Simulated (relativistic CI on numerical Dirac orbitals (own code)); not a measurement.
# One change at a time: Lr LVI

Base calculation: Dirac-Coulomb-Breit CI, orbitals from a KLI potential per configuration, model QED (radiative potential, 1s self-energy scaled to tabulated hydrogen-like ionisation energies), unscaled Slater integrals.

Configuration list (outside the closed core [Ar] 3d10): 4s2 4p6 4d10 4f2, 4s2 4p6 4d9 4f3, 4s2 4p5 4d10 4f3, 4s2 4p6 4d10 4f 5s, 4s2 4p6 4d10 4f 5p, 4s 4p6 4d10 4f3, 4s2 4p6 4d10 5s2, 4s2 4p6 4d9 4f2 5s, 4s2 4p6 4d10 5s 5p, 4s2 4p6 4d10 4f 5d, 4s2 4p6 4d9 4f 5s2, 4s2 4p6 4d9 4f2 5p, 4s2 4p6 4d10 5p2, 4s2 4p6 4d10 5s 5d, 4s2 4p6 4d10 4f 5f, 4p6 4d10 4f4. Levels of other configurations are missing.

Variants: (1) one mean potential for all configurations; (2) non-relativistic limit. Shifts of the energy above 4s2 4p6 4d10 4f2 3H_4, in cm⁻¹, for the lowest level and the first level of each name with at least 55 % of one term (blank where a level changes its place among those of its configuration and J or its character, or is not in the variant):

| Level | Base | Δ(1) | Δ(2) |
| --- | --- | --- | --- |
| 4s2 4p6 4d10 4f2 3H_4 | 0 | 0 | 0 |
| 4s2 4p6 4d10 4f2 3F_2 | 46252 | -5 | -21905 |
| 4s2 4p6 4d10 4f2 3P_0 | 169012 | -10 | -53935 |
| 4s2 4p6 4d10 4f2 3H_5 | 225733 | +62 | -225733 |
| 4s2 4p6 4d10 4f2 3F_3 | 252574 | +58 | -228226 |
| 4s2 4p6 4d10 4f2 1I_6 | 307090 | +61 |  |
| 4s2 4p6 4d10 4f2 3P_1 | 346623 | +48 | -231545 |
| 4s2 4p6 4d10 4f2 3H_6 | 481934 | +118 |  |
| 4s2 4p6 4d10 4f2 3F_4 | 486500 | +120 |  |
| 4s2 4p6 4d10 4f2 1S_0 | 681371 | +105 | -407901 |
| 4s2 4p6 4d9 4f3 5G°_2 | 2809063 | -2189 | -125939 |

At this charge energies of transitions that change n are usually good to better than 1 %, and those within a shell (Δn = 0) to a few per cent.

Ionisation energy from the two ground configurations alone: base 3219.78 eV. The NIST ASD value (theoretical) is 3150 eV. The gap of more than 2 % comes from missing correlation, or from a tabulated value that is itself an estimate.

LS names give the leading component of a level, which can be under half, so a name can repeat, a term be missing and a line seem to break the LS rules.

Timing: 3 timed runs behind this took 1.1 to 1.7 s of wall time each, on one thread (processor not recorded).
